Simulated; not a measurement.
Reactions of `C[S][Mg][O][SiH3]`.

Gas-phase electronic energies from the program, PBE0-D4/def2-TZVP geometries. CCSD(T)/CBS adds triple-zeta CCSD(T) − MP2 to the extrapolated MP2 energy (def2 sets, frozen cores). This one scheme is used for every species. Triplets are unrestricted, without spin–orbit coupling. For Mg outer-core shells are correlated without core-valence functions, which leaves a few kJ/mol of doubt a bond. One conformer a species, not always the lowest.

```tsv
reaction	CCSD(T)/CBS(def2) (kJ/mol)
`C[S][Mg][O][SiH3]` + H₂O → `C[S][Mg][OH]` + `O[SiH3]`	42
`C[S][Mg][O][SiH3]` + `CC1(F)C=C1` → `CC1(F)C=C1[SiH3]` + `C[S][Mg][OH]`	?
`C[S][Mg][O][SiH3]` + NH₃ → `C[S][Mg][NH2]` + `O[SiH3]`	103
`C[S][Mg][O][SiH3]` + HCl → `C[S][Mg][Cl]` + `O[SiH3]`	-40
`C[S][Mg][O][SiH3]` + H₂S → `[SiH3][O][Mg][SH]` + CH₃SH	-18
`C[S][Mg][O][SiH3]` + `CSCS` → `CSCS[SiH3]` + `C[S][Mg][OH]`	64
`C[S][Mg][O][SiH3]` + `[OH][Mg][O][SiH3]` → `C[O][Mg][O][SiH3]` + `[SiH3][O][Mg][SH]`	26
`C[S][Mg][O][SiH3]` + `O[SiH](F)[SiH3]` → `F[SiH]([SiH3])O[SiH3]` + `C[S][Mg][OH]`	?
`C[S][Mg][O][SiH3]` → `[CH2]` (triplet) + `[SiH3][O][Mg][SH]`	?
`C[S][Mg][O][SiH3]` + H₂S → `C[S][Mg][SH]` + `O[SiH3]`	26
```

**Question.** Fill in the missing values. (Best estimate.)

**Answer.** The program gave: `C[S][Mg][O][SiH3]` + `CC1(F)C=C1` → `CC1(F)C=C1[SiH3]` + `C[S][Mg][OH]`: +100.0 kJ/mol; `C[S][Mg][O][SiH3]` + `O[SiH](F)[SiH3]` → `F[SiH]([SiH3])O[SiH3]` + `C[S][Mg][OH]`: +20.4 kJ/mol; `C[S][Mg][O][SiH3]` → `[CH2]` (triplet) + `[SiH3][O][Mg][SH]`: +403.1 kJ/mol.

Largest T1 diagnostic: 0.013, for `F[SiH]([SiH3])O[SiH3]`.

Wall times of runs on species here (2 to 13 atoms): PBE0-D4/def2-TZVP relaxation (21 runs), 0.6 s to 7.6 min each on 2 to 4 threads, plus one NVIDIA H100 GPU for one of the runs; PBE0-D4/def2-TZVP vibrational analysis (19 runs), 0.8 s to 5 min each on 2 to 4 threads, plus one NVIDIA H100 GPU for one of the runs. They ran on various AMD EPYC, Arm Neoverse and Intel Xeon processors (where recorded). Some hosts and some GPUs were shared, so the times are rough. The program was a development build.
